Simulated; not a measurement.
Program: an electronic-structure code. Geometries: PBE0-D4/def2-TZVP. ΔE: electronic, gas phase. CCSD(T)/CBS adds triple-zeta CCSD(T) − MP2 to the extrapolated MP2 energy (def2 sets, frozen cores). This one scheme is used for every species. DFT in def2-TZVPP. HSE06 is defined as in plane-wave codes. For Br outer-core shells are correlated without core-valence functions, which leaves a few kJ/mol of doubt a bond. Scalar relativity is left out up to krypton.

Consider the formal exchange of groups at a B–Br bond: `FB([SiH3])Br` + CH₄ → `CB(F)[SiH3]` + HBr.

```
         level  ΔE (eV)
   LDA (SPW92)     0.83
     r2SCAN-D4     0.92
      BHLYP-D4     0.88
       r2SCANh     0.91
         HSE06     0.87
 HF/def2-TZVPP     0.87
MP2/def2-TZVPP     0.95
  HF/CBS(def2)     0.86
```

Task: What does CCSD(T)/CBS give? (An estimate is asked.)

Result: The calculation gave: +0.91 eV. The listed levels differ from it by -0.08, 0.01, -0.03, 0.00, -0.04, -0.04, 0.04, -0.05 eV.

Largest T1 diagnostic among the species: 0.013.

Leaving LDA and LC-ωPBE aside and taking each functional with its dispersion term where it has one, the values, not all of them listed here, spread over 0.08 eV, from CAM-B3LYP-D4 to r2SCAN-D4. LDA lies −0.06 eV from PBE without D4.

CCSD(T)/CBS has its own doubt, a few kJ/mol and more with outer-core shells, so smaller differences from it don't rank the levels.

Wall-clock times of runs on species here (2 to 10 atoms): PBE0-D4/def2-TZVPP single point (4 runs), 0.25 to 3.4 s each; PBE0-D4/def2-TZVP vibrational analysis (4 runs), 1.7 s to 2.4 min each. They ran on 2 threads of AMD EPYC 7R13 or Intel Xeon 6975P-C (where recorded). Some hosts were shared, and the program was a development build.
